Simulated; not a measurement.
Bonds to the group Y in adamantane-like cage (HSn)3(YSn)O6. All species are isolated molecules in the gas phase. Each species was relaxed from one start; no search for lower structures was made at this level. In the def2 sets, heavy atoms carry core potentials. Strings in code marks are SMILES.

The HOMO from two functionals at the same geometries (B3LYP-D3(BJ)/def2-SVP), both: PBE-D3(BJ)/def2-SVP and CAM-B3LYP-D3(BJ)/def2-SVP.

```tsv
species	PBE-D3(BJ)/def2-SVP (eV)
Y = isopropyl (adamantane-like cage (HSn)3(isopropylSn)O6)	-6.25
Y = n-butyl (adamantane-like cage (HSn)3(n-butylSn)O6)	-6.26
Y = tert-butyl (adamantane-like cage (HSn)3(tert-butylSn)O6)	-6.23
Y = vinyl (adamantane-like cage (HSn)3(vinylSn)O6)	-6.35
Y = phenyl (adamantane-like cage (HSn)3(phenylSn)O6)	-6.31
Y = 2,2,2-trifluoroethyl (adamantane-like cage (HSn)3(2,2,2-trifluoroethylSn)O6)	-6.53
```

What does CAM-B3LYP-D3(BJ)/def2-SVP give for each?


- Y = isopropyl (adamantane-like cage (HSn)3(isopropylSn)O6): -9.09
- Y = n-butyl (adamantane-like cage (HSn)3(n-butylSn)O6): -9.26
- Y = tert-butyl (adamantane-like cage (HSn)3(tert-butylSn)O6): -8.90
- Y = vinyl (adamantane-like cage (HSn)3(vinylSn)O6): -9.47
- Y = phenyl (adamantane-like cage (HSn)3(phenylSn)O6): -8.87
- Y = 2,2,2-trifluoroethyl (adamantane-like cage (HSn)3(2,2,2-trifluoroethylSn)O6): -9.67
Over these rows, drawn at random from the members with no instability flagged (it was tested for open shells, ions and some series alone), PBE minus CAM-B3LYP-D3(BJ): mean +2.89 eV, from +2.56 eV to +3.14 eV.
